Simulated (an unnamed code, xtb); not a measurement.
**Group exchange: C3H6S + SiH3(CH3) → C2H6SSi + C2H6**

Species: C3H6S ((methylthio)ethene) `C=CSC`, singlet; SiH3(CH3) (methylsilane), singlet; C2H6SSi `C=CS[SiH3]`, singlet; C2H6 (ethane) `CC`, singlet. The partners trade CH3 for SiH3: S–CH3 and C–SiH3 bonds give way to S–SiH3 and C–CH3.

Shapes, held fixed at every level: PBE0-D4/def2-TZVP. Flexible molecules stand in one conformer, not always the lowest. Programs: unnamed code, xtb 6.7.1. The zero-point and thermal change to 298 K, harmonic and unscaled (PBE0-D4/def2-TZVP), is +5.1 kJ/mol.

Task: Estimate ΔH(298 K) of this reaction.

Result: The highest level, CCSD(T)/CBS estimate, gives ΔH(298 K) = -51.1 kJ/mol; the levels span -96.7 to -48.8. The column of differences is taken from that level and isn't an error. No measured value is set beside it here. The CBS estimate extrapolates MP2 from def2-TZVPP and def2-QZVPP and adds CCSD(T) − MP2 in the triple-zeta set, cores frozen. Core time is wall time times threads, on shared x86 and Arm servers, and rough.

```tsv
level	kind	ΔH(298 K) (kJ/mol)	less CCSD(T)/CBS estimate	core time (sum over the molecules)
GFN2-xTB	semi-empirical	-96.7	-45.6	–
HF/def2-SVP	Hartree–Fock	-60.8	-9.7	–
BHLYP-D4/def2-TZVPP	global hybrid	-52.8	-1.7	20 s
PBE0-D4/def2-TZVPP	global hybrid	-50.4	+0.7	19 s
wB97X-V/def2-TZVPP	range-separated hybrid	-48.8	+2.3	51 s
B2PLYP/def2-TZVPP	double hybrid	-49.5	+1.6	42 s
CCSD(T)/def2-TZVPP	coupled cluster or CI	-50.8	+0.3	5.7 min
CCSD(T)/CBS estimate	coupled cluster or CI	-51.1	0.0	17 min
```

Cost: 45 of the runs behind this, on 1 to 4 threads of various AMD EPYC, Arm Neoverse and Intel Xeon processors (where recorded). For example: PBE0-D4/def2-TZVP vibrational analysis in the unnamed code (4 runs, 8 to 10 atoms), 18 s to 3.6 min each on 2 to 4 threads. Each time covers all that its run computed. Some hosts were shared, and the unnamed code was a development build.
